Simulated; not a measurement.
Reactions of `NCCO[SiH3]`.

Program: an electronic-structure code. Geometries: PBE0-D4/def2-TZVP. ΔE: electronic, gas phase. CCSD(T)/CBS is the MP2 limit (def2-TZVPP, def2-QZVPP) plus CCSD(T) − MP2 in def2-TZVPP, frozen cores. This one scheme is used for every species. DFT in def2-TZVPP. For Se outer-core shells are correlated without core-valence functions, which leaves a few kJ/mol of doubt a bond. Scalar relativity is left out up to krypton. One conformer a species, not always the lowest.

| reaction | CCSD(T)/CBS(def2) (kJ/mol) |
| --- | --- |
| `NCCO[SiH3]` + H₂O → `NCCO` + `O[SiH3]` | ? |
| `NCCO[SiH3]` + H₂O → `OCCO[SiH3]` + NH₃ | 11 |
| `NCCO[SiH3]` + `C[SeH]` → `[SiH3][SeH]` + `COCCN` | 67 |
| `NCCO[SiH3]` + `[OH][AlH2]` → `[OH][AlH][CH2]O[SiH3]` + CH₃NH₂ | -1 |
| `NCCO[SiH3]` + `CBO` → `CBOCN` + `CO[SiH3]` | 48 |
| `NCCO[SiH3]` + `C=C[SiH2]N` → `C=C[SiH2]N[SiH3]` + `NCCO` | ? |
| `NCCO[SiH3]` + H₂S → `[SiH3]OCCS` + NH₃ | -23 |
| `NCCO[SiH3]` + `B1CN1` → `[SiH3]N1BC1` + `NCCO` | 17 |
| `NCCO[SiH3]` → `OCCN[SiH3]` | ? |
| `NCCO[SiH3]` → `C[SiH2]C(N)O` | 53 |

Task: Fill in the missing values. (Best estimate.)

Result: Computed: `NCCO[SiH3]` + H₂O → `NCCO` + `O[SiH3]`: +6.4 kJ/mol; `NCCO[SiH3]` + `C=C[SiH2]N` → `C=C[SiH2]N[SiH3]` + `NCCO`: +30.3 kJ/mol; `NCCO[SiH3]` → `OCCN[SiH3]`: +43.5 kJ/mol.

Largest T1 diagnostic: 0.013, for `B1CN1`.

Wall times of runs on species here (3 to 14 atoms): PBE0-D4/def2-TZVPP single point (23 runs), 0.2 to 7.5 s each; PBE0-D4/def2-TZVP vibrational analysis (20 runs), 0.8 s to 5.3 min each. They ran on 2 to 4 threads of various AMD EPYC, Arm Neoverse and Intel Xeon processors (where recorded). Some hosts were shared with other jobs. The program was a development build.
